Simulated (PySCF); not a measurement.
# Mayer bond orders and bond lengths

fac-W(CNMe)3(CO)3, C9H9N3O3W (singlet state).
Structure used (PBE0-D3(BJ)/def2-SVP), in Å, numbered top down from 1:
```xyz
25
C9H9N3O3W angstrom
W     -0.7711   -0.7660   -0.7705
C     -0.7786   -0.7708    1.3418
N     -0.8000   -0.7930    2.5176
C     -0.8557   -0.8658    3.9141
H     -0.6213   -1.8859    4.2574
H     -1.8625   -0.6023    4.2753
H     -0.1318   -0.1713    4.3689
C     -0.7547   -0.7620   -2.8108
O     -0.7428   -0.7611   -3.9629
C      1.3412   -0.7685   -0.7666
N      2.5170   -0.7902   -0.7856
C      3.9130   -0.8624   -0.8575
H      4.2653   -0.5484   -1.8527
H      4.2559   -1.8938   -0.6784
H      4.3758   -0.2070   -0.1029
C     -2.8114   -0.7630   -0.7732
O     -3.9637   -0.7622   -0.7741
C     -0.7752    1.3468   -0.7718
N     -0.7981    2.5227   -0.7866
C     -0.8803    3.9184   -0.8544
H     -1.9078    4.2550   -0.6439
H     -0.5984    4.2739   -1.8581
H     -0.2053    4.3842   -0.1194
C     -0.7636   -2.8057   -0.7672
O     -0.7558   -3.9580   -0.7679
```

Bond orders from the PBE0/pcSseg-1 (def2-TZVP on W) density (PySCF). Isolated species at its PBE0-D3(BJ)/def2-SVP geometry, gas phase. Atoms past krypton carry effective core potentials; spin–orbit coupling is left out.

Problem. Set the Mayer orders of the bonds between heavy atoms beside their lengths.

Solution. 
| bond | length (Å) | Mayer order |
| --- | --- | --- |
| W1–C2 | 2.112 | 0.843 |
| W1–C8 | 2.040 | 1.061 |
| W1–C10 | 2.112 | 0.843 |
| W1–C16 | 2.040 | 1.061 |
| W1–C18 | 2.113 | 0.843 |
| W1–C24 | 2.040 | 1.062 |
| C2–N3 | 1.176 | 2.172 |
| N3–C4 | 1.400 | 0.958 |
| C8–O9 | 1.152 | 2.113 |
| C10–N11 | 1.176 | 2.172 |
| N11–C12 | 1.400 | 0.958 |
| C16–O17 | 1.152 | 2.114 |
| C18–N19 | 1.176 | 2.173 |
| N19–C20 | 1.400 | 0.957 |
| C24–O25 | 1.152 | 2.113 |

Bonds between the same two heavy elements. C–W: lowest W1–C2, W1–C10 and W1–C18 (0.843, 2.112 Å), highest W1–C24, W1–C8 and W1–C16 (1.062, 2.040 Å). C–N: lowest N19–C20, N3–C4 and N11–C12 (0.957, 1.400 Å), highest C18–N19, C2–N3 and C10–N11 (2.173, 1.176 Å). C–O: all 3 within 0.02 of one another (2.113 to 2.114). Bonds named together lie within 0.004.

Problem. And the bonds to hydrogen?

Solution. C–H: 0.95 (9 bonds).

Problem. Sum the orders of all bonds at each heavy atom with more than one neighbour.

Solution. W1 5.713, C2 3.015, N3 3.130, C4 3.800, C8 3.174, C10 3.015, N11 3.130, C12 3.800, C16 3.175, C18 3.016, N19 3.130, C20 3.799, C24 3.175. Orders between atoms that aren't bonded are not in these sums.

The Mayer order sums products of elements of PS (density times overlap matrix) between the two atoms' basis functions, so it depends on the basis set.

The PBE0/pcSseg-1 W:def2-TZVP NMR shielding run behind this (25 atoms in its input) took 2 min of wall time on 2 threads of Intel Xeon Platinum 8488C, with a peak memory of 3.2 GiB. The host was shared, so the time is rough.
